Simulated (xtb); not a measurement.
NO, charge +1, singlet, from a rough starting geometry (a state made from the parent by changing its charge); GFN2-xTB (xtb 6.7.1).

Here is a job for xtb.
```
$ xtb mol.xyz --gfn 2 --chrg 1 --opt vtight --json

# file mol.xyz
2

N      0.08529327     0.02368450    -0.53852788
O     -0.06379462     0.03873798     0.51137436
```

Output, abridged:

```
   ID    Z sym.   atoms
    1    7 N      1
    2    8 O      2

           -------------------------------------------------
          |                Calculation Setup                |
           -------------------------------------------------

           -------------------------------------------------
          |                 G F N 2 - x T B                 |
           -------------------------------------------------

          ...................................................
          :                      SETUP                      :
          :.................................................:
          :  # basis functions                   8          :
          :  # atomic orbitals                   8          :
          :  # shells                            4          :
          :  # electrons                        10          :
          :  max. iterations                   250          :
          :  Hamiltonian                  GFN2-xTB          :
          :  restarted?                      false          :
          :  GBSA solvation                  false          :
          :  PC potential                    false          :
          :  electronic temp.          300.0000000     K    :
          :  accuracy                    1.0000000          :
          :  -> integral cutoff          0.2500000E+02      :
          :  -> integral neglect         0.1000000E-07      :
          :  -> SCF convergence          0.1000000E-05 Eh   :
          :  -> wf. convergence          0.1000000E-03 e    :
          :  Broyden damping             0.4000000          :
          :  net charge                          1          :
          :  unpaired electrons                  0          :
          ...................................................

 iter      E             dE          RMSdq      gap      omega  full diag
   1     -6.3464109 -0.634641E+01  0.101E+01    5.51       0.0  T
   2     -6.3590305 -0.126196E-01  0.506E+00    5.31       1.0  T
   3     -6.3596534 -0.622920E-03  0.202E+00    4.91       1.0  T
   4     -6.3600255 -0.372066E-03  0.212E-01    4.75       1.0  T
   5     -6.3600259 -0.366478E-06  0.210E-02    4.77       3.4  T
   6     -6.3600259 -0.227657E-07  0.623E-03    4.76      11.3  T
   7     -6.3600259 -0.203593E-08  0.221E-04    4.76     320.0  T
   8     -6.3600259 -0.286349E-10  0.682E-06    4.76   10373.6  T

   *** convergence criteria satisfied after 8 iterations ***

         :::::::::::::::::::::::::::::::::::::::::::::::::::::
         ::                     SUMMARY                     ::
         :::::::::::::::::::::::::::::::::::::::::::::::::::::
         :: total energy              -6.292779807694 Eh    ::
         :: gradient norm              0.036520891453 Eh/a0 ::
         :: HOMO-LUMO gap              4.764415368682 eV    ::
         ::.................................................::
         :: SCC energy                -6.360025877580 Eh    ::
         :: -> isotropic ES            0.212945539949 Eh    ::
         :: -> anisotropic ES         -0.010329006514 Eh    ::
         :: -> anisotropic XC          0.018058211549 Eh    ::
         :: -> dispersion             -0.000146991712 Eh    ::
         :: repulsion energy           0.067246069886 Eh    ::
         :: add. restraining           0.000000000000 Eh    ::
         :: total charge               1.000000000000 e     ::
         :::::::::::::::::::::::::::::::::::::::::::::::::::::

      -----------------------------------------------------------
     |                   =====================                   |
     |                        A N C O P T                        |
     |                   =====================                   |
     |               Approximate Normal Coordinate               |
     |                Rational Function Optimizer                |
      -----------------------------------------------------------
      -----------------------------------------------------------
     |                   =====================                   |
     |                        A N C O P T                        |
     |                   =====================                   |
     |               Approximate Normal Coordinate               |
     |                Rational Function Optimizer                |
      -----------------------------------------------------------

          ...................................................
          :                      SETUP                      :
          :.................................................:
          :   optimization level         verytight          :
          :   max. optcycles                   200          :
          :   ANC micro-cycles                  20          :
          :   degrees of freedom                 1          :
          :.................................................:
          :   RF solver                   davidson          :
          :   write xtbopt.log                true          :
          :   linear (good luck)              true          :
          :   energy convergence         0.1000000E-06 Eh   :
          :   grad. convergence          0.2000000E-03 Eh/α :
          :   maxmium RF displ.          1.0000000          :
          :   Hlow (freq-cutoff)         0.1000000E-01      :
          :   Hmax (freq-cutoff)         5.0000000          :
          :   S6 in model hess.         20.0000000          :
          ...................................................

generating ANC from exact Hessian ...
Using Lindh-Hessian (1995)
 Shifting diagonal of input Hessian by    0.0000000000000000
 Lowest  eigenvalues of input Hessian
    0.000000    0.000000    0.000000    0.000000    0.000000    2.607942
 Highest eigenvalues
    0.000000    0.000000    0.000000    0.000000    0.000000    2.607942

........................................................................
[...]
 * total energy  :    -6.2927798 Eh     change        0.8881784E-14 Eh
 * total energy  :    -6.2929792 Eh     change       -0.1993904E-03 Eh
 * total energy  :    -6.2929904 Eh     change       -0.1121691E-04 Eh
 * total energy  :    -6.2929904 Eh     change       -0.1013916E-07 Eh
   *** GEOMETRY OPTIMIZATION CONVERGED AFTER 4 ITERATIONS ***
[...]
 O  N  Rav=1.0520 sigma=0.0000  Rmin=1.0520  Rmax=1.0520     1

 selected bond angles (degree)
 --------------------

 selected dihedral angles (degree)
 ---------------------------------

           -------------------------------------------------
          |                Final Singlepoint                |
           -------------------------------------------------

          ...................................................
          :                      SETUP                      :
          :.................................................:
          :  # basis functions                   8          :
          :  # atomic orbitals                   8          :
          :  # shells                            4          :
          :  # electrons                        10          :
          :  max. iterations                   250          :
          :  Hamiltonian                  GFN2-xTB          :
          :  restarted?                      false          :
          :  GBSA solvation                  false          :
          :  PC potential                    false          :
          :  electronic temp.          300.0000000     K    :
          :  accuracy                    1.0000000          :
          :  -> integral cutoff          0.2500000E+02      :
          :  -> integral neglect         0.1000000E-07      :
          :  -> SCF convergence          0.1000000E-05 Eh   :
          :  -> wf. convergence          0.1000000E-03 e    :
          :  Broyden damping             0.4000000          :
          :  net charge                          1          :
          :  unpaired electrons                  0          :
          ...................................................

 iter      E             dE          RMSdq      gap      omega  full diag
   1     -6.3653730 -0.636537E+01  0.550E-05    4.85       0.0  T
   2     -6.3653730 -0.826006E-13  0.336E-05    4.85    2103.0  T
   3     -6.3653730 -0.337508E-13  0.424E-06    4.85   16676.2  T

   *** convergence criteria satisfied after 3 iterations ***

         :::::::::::::::::::::::::::::::::::::::::::::::::::::
         ::                     SUMMARY                     ::
         :::::::::::::::::::::::::::::::::::::::::::::::::::::
         :: total energy              -6.292990425102 Eh    ::
         :: gradient norm              0.000145120684 Eh/a0 ::
         :: HOMO-LUMO gap              4.845395298496 eV    ::
         ::.................................................::
         :: SCC energy                -6.365373021520 Eh    ::
         :: -> isotropic ES            0.213043369178 Eh    ::
         :: -> anisotropic ES         -0.010022362085 Eh    ::
         :: -> anisotropic XC          0.018049188061 Eh    ::
         :: -> dispersion             -0.000146981048 Eh    ::
         :: repulsion energy           0.072382596418 Eh    ::
         :: add. restraining           0.000000000000 Eh    ::
         :: total charge               1.000000000000 e     ::
         :::::::::::::::::::::::::::::::::::::::::::::::::::::

           -------------------------------------------------
          |                Property Printout                |
           -------------------------------------------------

    * Orbital Energies and Occupations

         #    Occupation            Energy/Eh            Energy/eV
      -------------------------------------------------------------
         1        2.0000           -1.2378462             -33.6835
         2        2.0000           -1.0714047             -29.1544
         3        2.0000           -1.0675760             -29.0502
         4        2.0000           -1.0675760             -29.0502
         5        2.0000           -0.8901734             -24.2229 (HOMO)
         6                         -0.7121084             -19.3775 (LUMO)
         7                         -0.7121084             -19.3775
         8                          0.4845738              13.1859
      -------------------------------------------------------------
                  HL-Gap            0.1780650 Eh            4.8454 eV
             Fermi-level           -0.8011409 Eh          -21.8002 eV

     #   Z          covCN         q      C6AA      α(0)
     1   7 N        0.923     0.596    12.948     5.200
     2   8 O        0.923     0.404    10.640     4.374

 Mol. C6AA /au·bohr⁶  :         46.996137
 Mol. C8AA /au·bohr⁸  :        994.270499
 Mol. α(0) /au        :          9.573953

Wiberg/Mayer (AO) data.
largest (>0.10) Wiberg bond orders for each atom

 ---------------------------------------------------------------------------
     #   Z sym  total        # sym  WBO       # sym  WBO       # sym  WBO
 ---------------------------------------------------------------------------
     1   7 N    2.880 --     2 O    2.880
     2   8 O    2.880 --     1 N    2.880
 ---------------------------------------------------------------------------

Topologies differ in total number of bonds
Writing topology from bond orders to xtbtopo.mol

molecular dipole:
                 x           y           z       tot (Debye)
 q only:        0.047       0.056      -0.214
   full:        0.015       0.060       0.015       0.160
molecular quadrupole (traceless):
                xx          xy          yy          xz          yz          zz
 q only:       -0.470       0.001      -0.496      -0.214       0.002       0.966
  q+dip:       -0.241      -0.000      -0.251      -0.106       0.012       0.491
   full:        0.363       0.004       0.390       0.162      -0.015      -0.753

optimized geometry written to: xtbopt.xyz

           -------------------------------------------------
          | TOTAL ENERGY               -6.292990425102 Eh   |
          | GRADIENT NORM               0.000145120684 Eh/α |
          | HOMO-LUMO GAP               4.845395298496 eV   |
           -------------------------------------------------

normal termination of xtb
```
